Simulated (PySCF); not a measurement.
Ground-state electric properties of a mixed set of molecules.

All values: CAM-B3LYP/def2-SVPD (PySCF) at GFN2-xTB geometries, gas phase, one conformer each. Core orbitals are frozen in the response; Δα² is half the sum of the squared differences of the principal polarisabilities.

**Question.** Rank by HOMO energy, highest first.
A. `O=S1(=O)OCOC1=S` (C2H2O4S2)
B. `C([C@H]1[C@H]([SiH2]N[SiH2]1)F)#C` (C4H8FNSi2)
C. `N#C/C([SiH3])=C(/[SiH3])CF` (C4H8FNSi2)
D. `c1ccc2nsnc2c1` (C6H4N2S)
E. `NS` (H3NS)
F. `FC(F)(C(Cl)=O)[C@H](C)F` (C4H4ClF3O)

**Answer.** D (-8.30 eV), E (-8.51 eV), B (-8.77 eV), A (-9.13 eV), C (-9.38 eV), F (-10.57 eV).

**Question.** Rank by polarisability anisotropy Δα, lowest first.
A. `[N:1]#[C:2]/[C:3](=[CH:4]\[F:5])[CH:6]([SiH3:7])[SiH3:8]` with C2–C3–C6–Si7 63°
B. `[O:1]=[S:2]1(=[O:3])[O:4][CH2:5][O:6][C:7]1=[S:8]` with O1–S2–O4–C5 72°, S2–O4–C5–O6 41°, O4–C5–O6–C7 -24°, C5–O6–C7–S8 179°
C. `[CH:1]#[C:2][C@@H:3]1[SiH2:4][NH:5][SiH2:6][C@@H:7]1[F:8]` with C2–C3–Si4–N5 -160°, C3–Si4–N5–Si6 18°, Si4–N5–Si6–C7 2°, N5–Si6–C7–F8 90°
D. 2,1,3-benzothiadiazole (`c1cccc2c1nsn2`)
E. `[CH:1]#[C:2][C@@H:3]1[SiH2:4][NH:5][SiH2:6][C@H:7]1[F:8]` with C2–C3–Si4–N5 -88°, C3–Si4–N5–Si6 -14°, Si4–N5–Si6–C7 -4°, N5–Si6–C7–F8 -92°
F. 1,5-dimethyl-1H-pyrrole-2-carbonitrile (`C(#N)c1n(C)c(cc1)C`)

**Answer.** A (2.45 Å³), E (3.14 Å³), B (5.09 Å³), C (5.54 Å³), F (8.84 Å³), D (11.64 Å³).

All values together:

| SMILES | formula | μ (D) | HOMO (eV) | LUMO (eV) | α (Å³) | Δα (Å³) | electrons | α per electron (Å³) |
| --- | --- | --- | --- | --- | --- | --- | --- | --- |
| [H]/P=C(\F)C(C)C | C4H8FP | 1.37 | -8.38 | -0.33 | 11.48 | 4.93 | 56 | 0.205 |
| N#C/C(=C\F)C([SiH3])[SiH3] | C4H8FNSi2 | 4.62 | -8.87 | -0.51 | 15.54 | 2.45 | 76 | 0.204 |
| O=S1(=O)OCOC1=S | C2H2O4S2 | 3.98 | -9.13 | -1.82 | 11.32 | 5.09 | 78 | 0.145 |
| NS | H3NS | 1.02 | -8.51 | 0.56 | 4.77 | 1.18 | 26 | 0.183 |
| C#C[C@@H]1[SiH2]N[SiH2][C@@H]1F | C4H8FNSi2 | 2.31 | -8.77 | 0.76 | 14.78 | 5.54 | 76 | 0.194 |
| N#C/C([SiH3])=C(/[SiH3])CF | C4H8FNSi2 | 3.13 | -9.38 | -1.17 | 15.77 | 7.10 | 76 | 0.207 |
| C#C[C@@H]1[SiH2]N[SiH2][C@H]1F | C4H8FNSi2 | 1.69 | -8.77 | 0.82 | 14.58 | 3.14 | 76 | 0.192 |
| C[C@H](F)C(F)(F)C(=O)Cl | C4H4ClF3O | 2.36 | -10.57 | -0.93 | 9.93 | 2.69 | 80 | 0.124 |
| Cc1ccc(C#N)n1C | C7H8N2 | 5.17 | -7.68 | 0.47 | 13.93 | 8.84 | 64 | 0.218 |
| c1ccc2nsnc2c1 | C6H4N2S | 1.81 | -8.30 | -1.49 | 14.68 | 11.64 | 70 | 0.210 |

Conformers: `[H]/[P:6]=[C:4](/[CH:2]([CH3:1])[CH3:3])[F:5]` with C1–C2–C4–F5 61°; `[N:1]#[C:2]/[C:3](=[CH:4]\[F:5])[CH:6]([SiH3:7])[SiH3:8]` with C2–C3–C6–Si7 63°; `[O:1]=[S:2]1(=[O:3])[O:4][CH2:5][O:6][C:7]1=[S:8]` with O1–S2–O4–C5 72°, S2–O4–C5–O6 41°, O4–C5–O6–C7 -24°, C5–O6–C7–S8 179°; `[NH2:1][SH:2]` with H–N1–S2–H -120° and 120°; `[CH:1]#[C:2][C@@H:3]1[SiH2:4][NH:5][SiH2:6][C@@H:7]1[F:8]` with C2–C3–Si4–N5 -160°, C3–Si4–N5–Si6 18°, Si4–N5–Si6–C7 2°, N5–Si6–C7–F8 90°; `[N:1]#[C:2]/[C:3]([SiH3:4])=[C:5](/[SiH3:6])[CH2:7][F:8]` with C3–C5–C7–F8 180°; `[CH:1]#[C:2][C@@H:3]1[SiH2:4][NH:5][SiH2:6][C@H:7]1[F:8]` with C2–C3–Si4–N5 -88°, C3–Si4–N5–Si6 -14°, Si4–N5–Si6–C7 -4°, N5–Si6–C7–F8 -92°; `[CH3:1][C@H:2]([F:3])[C:4]([F:5])([F:6])[C:7](=[O:8])[Cl:9]` with C1–C2–C4–F5 -72°, C2–C4–C7–O8 71°.

**Question.** How closely does the mean polarisability follow the number of electrons in this set?

**Answer.** The correlation coefficient is 0.75; α per electron runs from 0.124 to 0.218 Å³.

Cost: 10 timed runs behind this (TDDFT CAM-B3LYP/def2-SVPD; inputs of 5 to 17 atoms) needed 2.2 s to 2.8 min of wall time each (median 99 s), on one thread of various Arm Neoverse processors (where recorded). Some hosts were shared with other jobs, which can slow a run.
